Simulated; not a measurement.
Charge is removed step by step from the 1s1/2 level of the platinum ion Pt3+, starting from [Xe] 4f14 5d7. Method: Dirac Kohn-Sham, PBEsol, spin-unpolarised, spherical densities, point nucleus; open shells fill j = l - 1/2 first; computed with a radial shooting solver on a logarithmic mesh with Libxc functionals. At the starting occupation the eigenvalue is -78322 eV. Estimate the energy to remove one whole electron from this level, the eigenvalue at the end, and how far E(n) bends from a straight line.

Answer. Delta-SCF 78922 eV; final eigenvalue -79516 eV; the deviation from the straight line is -149.335 eV at 0.5 electron removed, the largest on the grid computed. Slater's transition state (half an electron removed) gives 78923 eV. Integrating minus the eigenvalue over the occupation (Janak's theorem) gives 78922 eV. The mean slope of the eigenvalue, de/dn, is 1190 eV per electron.

Timing: 9 timed runs behind this needed 0.16 to 0.18 s of wall time each (median 0.16 s), on one thread (processor not recorded).
